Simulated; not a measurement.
Results of a calculation; reference values are marked as such.
Neutral oganesson, configuration [Rn] 5f14 6d10 7s2 7p6 (a chosen configuration; the ground configuration is not known). Level of theory: scalar-relativistic Kohn-Sham, RPBE, spin-polarised, spherical densities, point nucleus (a radial shooting solver on a logarithmic mesh with Libxc functionals).

Normalised radial functions P(r) = r R(r), r in bohr:

r,6p,6d,7s
0.0008021,0.0063,0.0000,0.0810
0.001096,0.0099,0.0001,0.0895
0.001509,0.0159,0.0001,0.0966
0.002062,0.0249,0.0003,0.1003
0.002839,0.0393,0.0007,0.0983
0.003879,0.0603,0.0015,0.0874
0.005299,0.0908,0.0033,0.0642
0.007298,0.1337,0.0072,0.0247
0.00997,0.1858,0.0153,-0.0281
0.01373,0.2409,0.0319,-0.0880
0.01876,0.2743,0.0621,-0.1308
0.02583,0.2475,0.1147,-0.1249
0.03529,0.1194,0.1880,-0.0436
0.04821,-0.1098,0.2635,0.0936
0.06639,-0.3341,0.2835,0.1880
0.0907,-0.3138,0.1622,0.0994
0.1249,0.0761,-0.1238,-0.1515
0.1706,0.4765,-0.3696,-0.2423
0.235,0.2619,-0.2466,0.0622
0.321,-0.4693,0.2550,0.3456
0.4386,-0.6309,0.5562,0.0442
0.604,0.2857,0.1193,-0.4670
0.8251,1.1462,-0.6650,-0.2664
1.136,1.0656,-1.0382,0.5054
1.552,0.4973,-0.8052,0.9106
2.138,0.1186,-0.3801,0.6973
2.921,0.0144,-0.1156,0.3091
3.99,0.0007,-0.0207,0.0790
5.495,0.0000,-0.0018,0.0101
7.507,0.0000,-0.0001,0.0006

6p: eigenvalue -111.67 eV, 4 radial nodes at r = 0.0420, 0.119, 0.264, 0.558 bohr, <r> = 1.00 bohr, 90 % of the charge inside 1.41 bohr. 6d: eigenvalue -35.909 eV, 3 radial nodes at r = 0.110, 0.278, 0.634 bohr, <r> = 1.30 bohr, 90 % of the charge inside 1.89 bohr. 7s: eigenvalue -28.572 eV, 6 radial nodes at r = 0.00852, 0.0392, 0.104, 0.224, 0.449, 0.928 bohr, <r> = 1.77 bohr, 90 % of the charge inside 2.52 bohr.

Cost: the calculation behind this needed 0.42 s of wall time on one thread (processor not recorded).
